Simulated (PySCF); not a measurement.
Match the calculated data to a structure.

All candidates are C6H7P.

- UV, first state: lowest singlet excitation: 5.24 eV (237 nm, f = 0.001) [TDDFT CAM-B3LYP/def2-SVPD]
- Rotational structure: rotational constants A, B, C: 5.541, 1.536, 1.213 GHz [GFN2-xTB]
- Polarisability: 93.2 au [CAM-B3LYP/def2-SVPD]
- Triplet: lowest triplet excitation (Tamm–Dancoff): 4.00 eV [TDA CAM-B3LYP/def2-SVPD]
- UV, strongest line: among the 8 lowest singlet transitions: S5 at 6.69 eV (185 nm, f = 0.409) [TDDFT CAM-B3LYP/def2-SVPD]
- Dipole: 0.97 D [CAM-B3LYP/def2-SVPD]

Electronic properties: PySCF, gas phase, density fitting. Levels stand in brackets. The structure is a single GFN2-xTB conformer in the gas phase; no vibrational or solvent corrections.

Question: Which candidate is it?
A. `Cc1ccccp1`
B. `Pc1ccccc1`
C. `C#CC/P=C/C=C`

Answer: B. It is `Pc1ccccc1`. Numbering: `[PH2:1][c:2]1[cH:3][cH:4][cH:5][cH:6][cH:7]1`. The optimised geometry has point group Cs and is an asymmetric top.

The others, at the same levels:
- `C#CC/P=C/C=C` fails: its computed lowest singlet excitation is 4.30 eV (288 nm, f = 0.101) (against 5.24 eV), lowest triplet excitation (Tamm–Dancoff) is 2.04 eV (against 4.00 eV) and strongest line among the 8 lowest singlet transitions is S2 at 4.48 eV (277 nm, f = 0.376) (against S5 at 6.69 eV).
- `Cc1ccccp1` fails: its computed lowest singlet excitation is 4.78 eV (259 nm, f = 0.012) (against 5.24 eV), lowest triplet excitation (Tamm–Dancoff) is 3.19 eV (against 4.00 eV) and rotational constant A is 3.643 GHz (against 5.541 GHz).

Each candidate is one conformer, not necessarily the lowest. The conformers computed, where there is a choice (atom-mapped SMILES and torsion angles):
- `[PH2:1][c:2]1[cH:3][cH:4][cH:5][cH:6][cH:7]1`: H–P1–C2–C3 138°, H–P1–C2–C3 45°
- `[CH:1]#[C:2][CH2:3]/[P:4]=[CH:5]/[CH:6]=[CH2:7]`: C2–C3–P4–C5 -46°, P4–C5–C6–C7 -179°

Cost: 3 timed runs behind this (TDDFT CAM-B3LYP/def2-SVPD; inputs of 14 atoms) took 39 s to 1.7 min of wall time each, on one thread of Arm Neoverse N1 (where recorded). Some hosts were shared with other jobs.
